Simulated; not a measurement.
Task: Charge is removed step by step from the 3d level of Re+, starting from [Xe] 4f14 5d5 6s1. Method: scalar-relativistic Kohn-Sham, r2SCAN, spin-unpolarised, spherical densities, finite nucleus; meta-GGA in the generalised Kohn-Sham scheme; Fermi nuclear charge, rms radius 5.3698 fm; computed with a radial shooting solver on a logarithmic mesh with Libxc functionals. At the starting occupation the eigenvalue is -1898.2 eV. Estimate the energy to remove one whole electron from this level, the eigenvalue at the end, and how far E(n) bends from a straight line.

Result: Delta-SCF 1928.3 eV; final eigenvalue -1965.3 eV; the deviation from the straight line is -8.372 eV at 0.5 electron removed, the largest on the grid computed. Slater's transition state (half an electron removed) gives 1931.3 eV. Integrating minus the eigenvalue over the occupation (Janak's theorem) gives 1931.4 eV. In this scalar-relativistic scheme the density is built from large components alone, so the theorem holds only approximately. The mean slope of the eigenvalue, de/dn, is 67.0 eV per electron.

Time and hardware: 11 timed runs behind this took 0.17 to 0.18 s of wall time each (median 0.18 s), on one thread (processor not recorded).
